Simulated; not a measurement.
Worked example: SnH3F + CHFI → SnH3 + CHF2I

Species: SnH3F `[F][SnH3]`, singlet; CHFI `F[CH]I`, doublet; SnH3 `[SnH3]`, doublet; CHF2I (difluoroiodomethane) `FC(F)I`, singlet. A radical takes F: the energy is the difference in strength between the Sn–F bond broken and the C–F bond made.

Shapes, held fixed at every level: PBE0-D4/def2-TZVP. Programs: an electronic-structure code. The zero-point and thermal change to 298 K, harmonic and unscaled (PBE0-D4/def2-TZVP), is +4.0 kJ/mol.

At CCSD(T)/def2-TZVPP; 1 Eh = 2625.50 kJ/mol:

```
species  energy (Eh)
  SnH3F  -315.202823
   CHFI  -435.434297
   SnH3  -215.393642
  CHF2I  -535.243658
```

Work out ΔH(298 K) of the reaction at this level.


1. Products less reactants: (-215.393642) + (-535.243658) − [(-315.202823) + (-435.434297)] = -0.000180 Eh = -0.5 kJ/mol.
2. With the thermal change: -0.5 + (+4.0) = +3.5 kJ/mol.

Other levels give -16.2 (CCSD(T)/def2-SVP) to +12.1 kJ/mol (wB97X-V/def2-TZVPP). No measured value is set beside it here. Open shells run unrestricted. For atoms past krypton def2 sets carry core potentials with scalar relativity. Outer-core shells of I, Sn are correlated, in sets that cover them unevenly. That is about zero within the method's error.

Run times: 28 timed runs behind this (inputs of 4 to 5 atoms) took 0.75 to 48 s of wall time each (median 3.8 s), on 2 threads of AMD EPYC 7R13 (where recorded), plus one NVIDIA H100 GPU for one of the runs. Some hosts and some GPUs were shared, and the program was a development build.
